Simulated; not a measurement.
RuCp(cyclohexadienyl) (C₁₁H₁₂Ru). Total charge 0; singlet. Geometry PBE-D4/def2-SVP; atoms count from 1.

```xyz
24

Ru   -0.144    0.179   -0.160
C    -1.231    1.460   -1.582
C    -1.484    0.074   -1.894
C    -0.223   -0.539   -2.247
C     0.799    0.458   -2.142
C     0.183    1.696   -1.728
H    -1.987    2.210   -1.317
H    -2.463   -0.420   -1.907
H    -0.074   -1.584   -2.544
H     1.867    0.305   -2.339
H     0.699    2.653   -1.585
C     1.241   -1.553    1.528
C    -0.194   -1.644    1.040
C    -1.160   -0.704    1.526
C    -0.704    0.608    1.899
C     0.683    0.927    1.689
C     1.547   -0.103    1.193
H     1.884   -2.218    0.920
H     1.395   -1.833    2.602
H    -0.569   -2.592    0.622
H    -2.241   -0.917    1.505
H    -1.416    1.380    2.227
H     1.022    1.970    1.793
H     2.570    0.185    0.900
```

In the def2 sets Ru takes a core potential; there is no spin–orbit coupling. Single mean-field runs in def2-TZVP are fitted with def2-universal-jkfit.

Q: Estimate the Mulliken populations from the PBE0/def2-TZVP orbitals of the program.

A: 
```json
{"atom": "Ru1", "charge (e)": "0.47", "d electrons": "6.59"}
{"atom": "C2", "charge (e)": "-0.16", "d electrons": "–"}
{"atom": "C3", "charge (e)": "-0.19", "d electrons": "–"}
{"atom": "C4", "charge (e)": "-0.18", "d electrons": "–"}
{"atom": "C5", "charge (e)": "-0.17", "d electrons": "–"}
{"atom": "C6", "charge (e)": "-0.19", "d electrons": "–"}
{"atom": "H7", "charge (e)": "0.13", "d electrons": "–"}
{"atom": "H8", "charge (e)": "0.13", "d electrons": "–"}
{"atom": "H9", "charge (e)": "0.13", "d electrons": "–"}
{"atom": "H10", "charge (e)": "0.13", "d electrons": "–"}
{"atom": "H11", "charge (e)": "0.13", "d electrons": "–"}
{"atom": "C12", "charge (e)": "-0.09", "d electrons": "–"}
{"atom": "C13", "charge (e)": "-0.11", "d electrons": "–"}
{"atom": "C14", "charge (e)": "-0.28", "d electrons": "–"}
{"atom": "C15", "charge (e)": "-0.09", "d electrons": "–"}
{"atom": "C16", "charge (e)": "-0.28", "d electrons": "–"}
{"atom": "C17", "charge (e)": "-0.11", "d electrons": "–"}
{"atom": "H18", "charge (e)": "0.10", "d electrons": "–"}
{"atom": "H19", "charge (e)": "0.07", "d electrons": "–"}
{"atom": "H20", "charge (e)": "0.11", "d electrons": "–"}
{"atom": "H21", "charge (e)": "0.12", "d electrons": "–"}
{"atom": "H22", "charge (e)": "0.11", "d electrons": "–"}
{"atom": "H23", "charge (e)": "0.12", "d electrons": "–"}
{"atom": "H24", "charge (e)": "0.11", "d electrons": "–"}
```
Mulliken values and Mayer orders depend strongly on the basis.

Q: And the Mayer bond orders between bonded heavy atoms (over 0.3)?

A: Ru1–C2 0.41 (2.20 Å); Ru1–C3 0.44 (2.19 Å); Ru1–C4 0.41 (2.21 Å); Ru1–C5 0.40 (2.21 Å); Ru1–C6 0.43 (2.21 Å); Ru1–C13 0.60 (2.18 Å); Ru1–C14 0.50 (2.16 Å); Ru1–C15 0.42 (2.18 Å); Ru1–C16 0.50 (2.16 Å); Ru1–C17 0.60 (2.18 Å); C2–C3 1.23 (1.44 Å); C2–C6 1.23 (1.44 Å); C3–C4 1.20 (1.45 Å); C4–C5 1.26 (1.43 Å); C5–C6 1.21 (1.44 Å); C12–C13 1.03 (1.52 Å); C12–C17 1.03 (1.52 Å); C13–C14 1.25 (1.43 Å); C14–C15 1.22 (1.44 Å); C15–C16 1.22 (1.44 Å); C16–C17 1.25 (1.43 Å).
